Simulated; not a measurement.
C10H2F12O5Ti⁺, that is TiO(hfac)2 with one electron fewer. The state is a doublet with charge 1. Geometry r2SCAN-D4/def2-SVP; atoms count from 1.

```xyz
30

Ti    0.356    0.191    0.698
O     1.060    0.568    2.075
O     1.539   -1.252   -0.069
C     2.503   -1.265   -0.876
C     3.162   -2.643   -1.093
F     2.256   -3.462   -1.619
F     3.568   -3.117    0.075
F     4.200   -2.541   -1.920
C     2.968   -0.124   -1.581
C     2.299    1.121   -1.439
C     2.734    2.345   -2.272
F     3.032    3.342   -1.451
F     1.722    2.698   -3.057
F     3.794    2.050   -3.020
O     1.322    1.313   -0.671
H     3.823   -0.209   -2.255
O    -1.253    1.405    0.629
C    -2.460    1.288    0.959
C    -3.317    2.560    0.791
F    -3.337    2.882   -0.499
F    -2.770    3.545    1.489
F    -4.560    2.348    1.215
C    -3.044    0.083    1.432
C    -2.267   -1.104    1.501
C    -2.913   -2.441    1.922
F    -2.259   -2.927    2.966
F    -2.822   -3.288    0.902
F    -4.193   -2.264    2.238
O    -1.044   -1.164    1.215
H    -4.098    0.062    1.716
```

Single mean-field runs in def2-TZVP are fitted with def2-universal-jkfit.

(1) Estimate the Mulliken populations of the heavy atoms from the PBE0/def2-TZVP orbitals of the program.

(2) Where does the spin sit?

(3) And the Mayer bond orders between heavy atoms (over 0.3)?

Results:

(1) 
```tsv
atom	charge (e)	spin (α − β)	d electrons
Ti1	1.21	-0.10	2.20
O2	-0.38	0.15	–
O3	-0.38	0.12	–
C4	0.38	-0.05	–
C5	0.45	0.00	–
F6	-0.12	0.00	–
F7	-0.11	0.00	–
F8	-0.13	0.00	–
C9	-0.35	0.34	–
C10	0.38	-0.05	–
C11	0.45	0.00	–
F12	-0.11	0.00	–
F13	-0.12	0.00	–
F14	-0.13	0.00	–
O15	-0.38	0.12	–
O17	-0.38	0.12	–
C18	0.38	-0.05	–
C19	0.45	0.00	–
F20	-0.12	0.00	–
F21	-0.11	0.00	–
F22	-0.13	0.00	–
C23	-0.35	0.34	–
C24	0.38	-0.05	–
C25	0.45	0.00	–
F26	-0.11	0.00	–
F27	-0.12	0.00	–
F28	-0.13	0.00	–
O29	-0.38	0.12	–
```
Mulliken values depend strongly on the basis.

(2) Summed by element: Ti -0.10, O 0.64, C 0.49, F 0.00, H -0.03, of 1 unpaired in all. Largest on single atoms: C9 0.34, C23 0.34, O2 0.15.

(3) Ti1–O2 2.23 (1.59 Å); Ti1–O3 0.50 (2.02 Å); Ti1–O15 0.50 (2.02 Å); Ti1–O17 0.50 (2.02 Å); Ti1–O29 0.50 (2.02 Å); O3–C4 1.40 (1.26 Å); C4–C5 1.00 (1.54 Å); C4–C9 1.25 (1.42 Å); C5–F6 1.17 (1.33 Å); C5–F7 1.19 (1.32 Å); C5–F8 1.16 (1.33 Å); C9–C10 1.25 (1.42 Å); C10–C11 1.00 (1.54 Å); C10–O15 1.40 (1.26 Å); C11–F12 1.19 (1.32 Å); C11–F13 1.17 (1.33 Å); C11–F14 1.16 (1.33 Å); O17–C18 1.40 (1.26 Å); C18–C19 1.00 (1.54 Å); C18–C23 1.25 (1.42 Å); C19–F20 1.17 (1.33 Å); C19–F21 1.19 (1.32 Å); C19–F22 1.16 (1.33 Å); C23–C24 1.25 (1.42 Å); C24–C25 1.00 (1.54 Å); C24–O29 1.40 (1.26 Å); C25–F26 1.19 (1.32 Å); C25–F27 1.17 (1.33 Å); C25–F28 1.16 (1.33 Å).
